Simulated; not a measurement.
Reaction (ligand exchange at the Si–C bond): `FC([SiH3])[SiH2]S` + `BNC` → `BN(C)[SiH2]S` + `FC[SiH3]`

Calculated with an electronic-structure code (gas phase, PBE0-D4/def2-TZVP geometries, no zero-point term in ΔE). CCSD(T)/CBS adds triple-zeta CCSD(T) − MP2 to the extrapolated MP2 energy (def2 sets, frozen cores). DFT in def2-TZVPP. B3LYP here is the variant with VWN-RPA as its local correlation; programs differ in this. Each species was taken in one conformer, which may not be the lowest.

`FC([SiH3])[SiH2]S`:

```xyz
12

F    -0.507    0.540   -1.609
C     0.090    0.564   -0.332
Si    1.881   -0.041   -0.479
Si   -1.000   -0.445    0.839
S    -2.983    0.334    0.894
H     0.093    1.607    0.009
H     1.901   -1.455   -0.929
H     2.503    0.063    0.868
H     2.625    0.805   -1.446
H    -0.980   -1.863    0.398
H    -0.472   -0.328    2.222
H    -3.150    0.217   -0.435
```

`BNC`:

Cartesian coordinates in Å:
```
B 1.147 0.291 -0.764
N -0.139 -0.136 -0.488
C -0.790 -0.153 0.802
H 1.828 0.698 0.134
H 1.541 0.241 -1.893
H -0.716 -0.479 -1.241
H -0.100 0.233 1.552
H -1.689 0.472 0.807
H -1.081 -1.167 1.092
```

`BN(C)[SiH2]S`:

```xyz
13

B     1.420    0.208   -0.765
N     0.235   -0.272   -0.203
C    -0.013   -1.705   -0.059
Si   -1.060    0.713    0.446
S    -0.895    2.791    0.067
H     2.240   -0.581   -1.144
H     1.602    1.385   -0.854
H     0.845   -2.264   -0.432
H    -0.172   -1.977    0.990
H    -0.900   -2.011   -0.623
H    -1.136    0.439    1.905
H    -2.335    0.306   -0.196
H     0.169    2.969    0.868
```

`FC[SiH3]`:

Cartesian coordinates in Å:
```
F 1.002 -1.323 -0.996
C 0.011 -0.351 -0.907
Si -0.054 0.369 0.845
H -0.944 -0.812 -1.180
H 0.228 0.427 -1.646
H -1.128 1.397 0.875
H 1.247 0.997 1.185
H -0.362 -0.704 1.824
```

| level | ΔE (kcal/mol) | difference from CCSD(T)/CBS |
| --- | --- | --- |
| PBE-D4 | -7.8 | 3.0 |
| r2SCAN-D4 | -9.4 | 1.4 |
| PBE | -7.5 | 3.3 |
| B3LYP | -9.4 | 1.4 |
| HF/def2-TZVPP | -12.3 | -1.5 |
| MP2/def2-TZVPP | -12.0 | -1.2 |
| SCS-MP2/def2-TZVPP | -12.0 | -1.2 |
| SCS-MP2/def2-QZVPP | -11.9 | -1.1 |
| MP2/CBS(def2) | -11.8 | -1.0 |
| CCSD/CBS(def2) | -11.0 | -0.2 |
| CCSD(T)/CBS | -10.8 | 0 |

Largest T1 diagnostic among the species: 0.012.

From PBE to PBE0 (25 % exact exchange), in def2-TZVPP and without D4, ΔE moves by −1.2 kcal/mol.

CCSD(T)/CBS has its own doubt, a few kJ/mol and more with outer-core shells, so smaller differences from it don't rank the levels.

Wall-clock times of runs on species here (8 to 13 atoms): PBE-D4/def2-TZVPP single point (4 runs), 0.9 to 3.6 s each; PBE0-D4/def2-TZVPP single point (4 runs), 0.85 to 4.4 s each; r2SCAN-D4/def2-TZVPP single point (4 runs), 1.5 to 7 s each; PBE0-D4/def2-TZVP relaxation (4 runs), 4.7 to 43 s each; PBE0-D4/def2-TZVP vibrational analysis (2 runs), 28 to 55 s each; CCSD(T)/def2-TZVPP single point (4 runs), 10 s to 4.6 min each. They ran on 2 to 4 threads of various Arm Neoverse and Intel Xeon processors. The hosts were shared, so the times are rough. The program was a development build.
